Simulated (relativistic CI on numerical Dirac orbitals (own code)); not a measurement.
**Energy levels of Cm4+**

Calculated at this level of theory: Dirac-Coulomb-Breit CI, KLI orbitals optimised for each configuration, model QED (radiative potential, 1s self-energy scaled to tabulated hydrogen-like ionisation energies), valence Slater integrals scaled by 0.75 (own radial code, finite nucleus).

Configurations in the expansion (outside the closed core [Rn]): 5f⁶.

The lowest level is 5f⁶ ⁵D0, with 42 % of that term; Hund's rules for 5f⁶ give ⁷F with J = 0, of which the calculation keeps J, while another term leads.

```
No.  Configuration  Term   J  E (cm⁻¹)   %  Landé g  Lifetime (s)
  1            5f⁶    ⁵D   0       0.0  42                       
  2            5f⁶    ⁷F   1    4004.4  59    1.497      2.38e-01
  3            5f⁶    ⁷F   2    7513.5  74    1.477      2.60e-01
  4            5f⁶    ⁷F   3   10345.4  81    1.463      4.71e-01
  5            5f⁶    ⁷F   4   12651.6  80    1.451      9.75e-01
  6            5f⁶    ⁷F   5   14408.5  73    1.435      2.95e+00
  7            5f⁶    ⁷F   0   14553.1  53               1.61e-02
  8            5f⁶    ⁷F   6   15058.1  51    1.369      1.19e+02
  9            5f⁶    ⁵D   1   20062.6  40    1.431      1.88e-02
 10            5f⁶    ⁵L   6   20849.1  36    0.941      1.60e-01
 11            5f⁶    ⁵G   2   24297.3  36    0.715      3.04e-02
 12            5f⁶    ⁵D   2   25010.4  63    1.386      2.53e-02
 13            5f⁶    ⁵H   3   25438.0  29    0.847      3.42e-02
 14            5f⁶    ⁵L   7   25897.6  56    0.987      1.31e-01
 15            5f⁶    ⁵H   5   26199.1  23    1.045      3.85e-02
 16            5f⁶    ⁵H   4   26746.5  29    0.964      3.68e-02
 17            5f⁶    ⁵L   6   27671.6  29    1.085      4.14e-02
 18            5f⁶    ⁵D   3   28856.7  45    1.274      9.24e-02
 19            5f⁶    ⁵L   8   28984.4  64    1.049      7.31e-01
 20            5f⁶    ⁵L  10   29913.0  44    1.112              
 21            5f⁶    ⁵G   4   30311.9  29    1.143      1.63e-01
 22            5f⁶    ⁵L   9   30871.8  67    1.106      3.12e+00
 23            5f⁶    ⁵G   2   31345.5  33    1.062      2.74e-02
 24            5f⁶    ⁵G   5   31374.9  17    1.063      6.99e-02
 25            5f⁶    ⁵D   0   31557.4  57               1.36e-02
 26            5f⁶    ⁵H   7   32206.0  38    1.149      9.09e-02
 27            5f⁶    ⁵G   3   32224.5  42    1.135      1.99e-02
 28            5f⁶    ⁵H   4   33099.3  23    0.918      9.46e-02
 29            5f⁶    ⁵H   3   33275.8  35    0.938      1.98e-02
 30            5f⁶    ⁵K   6   33429.5  21    1.099      4.43e-02
 31            5f⁶    ⁵I   5   33699.8  38    1.057      5.35e-02
 32            5f⁶    ⁵G   4   33820.0  33    1.032      3.35e-02
 33            5f⁶    ⁵K   5   34151.5  32    1.009      3.23e-02
 34            5f⁶    ⁵F   1   34483.5  61    0.382      1.27e-02
 35            5f⁶    ³K   8   36005.4  25    1.090      1.57e-01
 36            5f⁶    ⁵I   6   36163.4  24    1.089      1.98e-01
 37            5f⁶    ⁵D   4   36236.1  38    1.232      2.11e-02
 38            5f⁶    ⁵G   2   36452.3  48    0.754      1.94e-02
 39            5f⁶    ⁵I   8   37029.4  35    1.128      2.24e-01
 40            5f⁶    ⁵K   7   37047.0  34    1.090      2.83e-01
 41            5f⁶    ³O  10   37087.7  48    1.019      9.04e-02
 42            5f⁶    ⁵K   6   37191.2  35    1.017      6.54e-02
 43            5f⁶    ⁵G   3   37751.9  32    0.996      3.50e-02
 44            5f⁶    ⁵H   5   37910.3  40    1.062      5.02e-02
 45            5f⁶    ⁵P   2   37950.6  24    1.122      7.85e-02
```

Energies count from the lowest computed level; lifetimes are radiative, by E1, M1, E2, M2 decay to levels of this space only; some are left blank where a channel outside the calculation adds to the decay or the decay crosses a small, uncertain gap.

The mean weight of the leading LS term, summed over parents, in these 45 levels is 42 %, and that of the leading jj configuration (from the same eigenvectors) 52 %.

One configuration and one scale for all Slater integrals: terms of lower spin can come out thousands of cm⁻¹ low, and their order can be wrong.

LS names give the leading component of a level, which can be under half, so a name can repeat, a term be missing and a line seem to break the LS rules.

Cost: the run behind this took 0.23 s of wall time on one thread (processor not recorded).
